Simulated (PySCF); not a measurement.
## Substituent chemical shifts

Parent skeleton `[SiH3:1][CH:2]1[CH2:3][CH:4]=[CH:5][CH:6]1[Cl:7]`; one hydrogen on atom 3 is replaced by X. Hydrogens on one atom are averaged.

Computational details: coordinates at the GFN2-xTB level, shielding tensors at PBE0/pcSseg-1 (GIAO), in PySCF 2.14 (single conformer, gas phase, non-relativistic Hamiltonian, rapidly exchanging positions averaged).

Referencing at the same level of theory: ²⁹Si and ¹³C and ¹H vs TMS; ³⁵Cl against HCl.

Parent (X = H): Si1 -65.8, C2 33.0, C3 37.9, C4 144.4, C5 140.6, C6 74.0, Cl7 229.1, H(Si1) 3.72, H(C2) 2.03 ppm. Effects are Δδ = δ(X) − δ(H), positive for deshielding.

Known members:
```tsv
X	Si1	C2	C3	C4	C5	C6	Cl7	H(Si1)	H(C2)
ethynyl	-3.1	+8.7	+5.7	-1.8	+3.1	-1.8	-15.6	+0.33	-0.14
Cl	-1.7	+10.8	+32.3	-1.2	+2.6	-3.8	+9.2	+0.05	+0.23
allyl	-10.1	+0.5	+15.0	+6.4	+1.3	+1.7	-25.7	+0.26	-0.15
OSiH3	-8.0	+12.6	+46.0	-1.5	+3.5	-2.7	+16.2	+0.09	+0.70
```

Four more derivatives gave (Δδ, ppm):
```tsv
compound	Si1	C2	C3	C4	C5	C6	Cl7	H(Si1)	H(C2)
1	-4.2	+13.3	+48.0	+1.9	+3.8	-4.7	-6.8	+0.36	-0.90
2	-1.6	-1.8	+21.4	-5.6	+3.6	-1.7	-0.4	+0.23	+0.71
3	-7.0	+5.8	+56.4	+1.2	+2.4	-2.6	-27.6	+0.35	-0.17
4	-8.2	+5.3	+19.4	-2.4	+6.0	-1.5	-27.9	+0.42	-0.08
```

Problem. Their substituents are CH2OH, COOH, OC2H5, OH. Which is which?

Solution. 1: X = OH (O[C@@H]1C=C[C@H](Cl)[C@H]1[SiH3]); 2: X = COOH (O=C(O)[C@@H]1C=C[C@H](Cl)[C@H]1[SiH3]); 3: X = OC2H5 (CCO[C@@H]1C=C[C@@H](Cl)[C@H]1[SiH3]); 4: X = CH2OH (OC[C@@H]1C=C[C@@H](Cl)[C@@H]1[SiH3]).

Time and hardware: 9 timed runs behind this (PBE0/pcSseg-1 NMR shielding; inputs of 16 to 23 atoms) needed 46 s to 2.3 min of wall time each (median 73 s), on one thread of various Arm Neoverse processors. The hosts were shared, so the times are rough.
